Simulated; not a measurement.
Results of a calculation; reference values are marked as such.
Polarisability of the seaborgium ion Sg+, [Rn] 5f14 6d3 7s2, at imaginary frequency. Code: a radial shooting solver on a logarithmic mesh with Libxc functionals. Model: scalar-relativistic Kohn-Sham, LDA (Slater exchange, Perdew-Wang correlation), spin-polarised, spherical densities, finite nucleus; open shells are filled with parallel spins first (spin-orbit coupling, left out, can overturn this in heavy ions); Fermi nuclear charge, rms radius 5.97 fm (estimated from 0.836 A^(1/3) + 0.57 fm). Response by self-consistent Sternheimer equations with the Hartree and adiabatic LDA kernel, the relativistic mass of each level held fixed and spin-orbit coupling left out.

w (hartree)  alpha1(iw) (bohr^3)
0.00266                    34.99
0.0143                     34.93
0.0360                     34.59
0.0697                     33.55
0.118                      31.24
0.186                      27.29
0.280                      22.02
0.413                      16.41
0.605                      11.44
0.892                      7.564
1.35                       4.738
2.12                       2.754
3.59                       1.408
6.94                      0.5594
17.5                      0.1276

Static values: alpha1 = 34.99 bohr^3 (5.185 angstrom^3; uncoupled 66.77). C6 = 377.8, triple-dipole C9 = 9062 atomic units. One-pole (London) frequency 4 C6 / (3 alpha1^2) = 0.411 hartree, against 0.468 for minus the highest occupied eigenvalue.

Cost: the calculation behind this took 4.4 s of wall time on one thread (processor not recorded).
